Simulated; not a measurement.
The numbers below are computed, except where a source is named.
The zirconium ion Zr2+, configuration [Kr] 4d2. Level of theory: Dirac Kohn-Sham, LDA (Slater exchange, Perdew-Wang correlation), spin-unpolarised, spherical densities, point nucleus; open shells fill j = l - 1/2 first (a radial shooting solver on a logarithmic mesh with Libxc functionals).

Normalised radial functions P(r) = r R(r) (large component), r in bohr:

```
   r/bohr * 3d5/2, o 4p3/2, + 4d3/2 (the largest magnitude, 1.49, reaches the edge; | marks zero, & curves that meet)
 0.004947                             &
 0.005667                             &
 0.006493                             &
 0.007439                             &
 0.008591                             &
 0.009843                             &
  0.01128                             &o
  0.01292                             &o
   0.0148                             &o
  0.01696                             &o
  0.01943                             &o
  0.02226                             & o
   0.0255                             & o
  0.02945                             & o
  0.03374                             +* o
  0.03866                             +* o
  0.04429                             +*  o
  0.05074                             + * o
  0.05813                             |+*  o
   0.0666                             |+ * o
  0.07631                             |+  * o
  0.08742                             | +   &
    0.101                             | +  o *
   0.1157                             |  + o   *
   0.1325                             |  &        *
   0.1518                             | o +         *
   0.1739                             o   +            *
   0.1993                          o  |    +              *
   0.2283                        o    |     +                *
   0.2616                      o      |     +                  *
   0.2997                     o       |     +                   *
   0.3461                    o        |     +                    *
   0.3965                     o       |    +                     *
   0.4543                       o     |  +                     *
   0.5205                          o  | +                   *
   0.5963                            +| o                *
   0.6832                          +  |     o         *
   0.7827                       +     |          o*
   0.8967                     +       |        *    o
    1.027                   +         |     *          o
    1.186                 +           |  *             o
    1.359                +            | *              o
    1.557                +            |*             o
    1.784                +            *           o
    2.044                 +           *        o
    2.342                  +          *     o
    2.683                    +        *   o
    3.074                      +      * o
    3.522                        +    *o
    4.067                         +   *o
     4.66                           + &
    5.339                            +&
    6.116                            +&
    7.008                             &
```

3d5/2: eigenvalue -188.41 eV, 0 radial nodes, <r> = 0.454 bohr, 90 % of the charge inside 0.731 bohr. 4p3/2: eigenvalue -46.410 eV, 2 radial nodes at r = 0.172, 0.569 bohr, <r> = 1.37 bohr, 90 % of the charge inside 2.04 bohr. 4d3/2: eigenvalue -17.565 eV, 1 radial node at r = 0.578 bohr, <r> = 2.00 bohr, 90 % of the charge inside 3.15 bohr.

Run time: the run behind this took 0.11 s of wall time on one thread (processor not recorded).
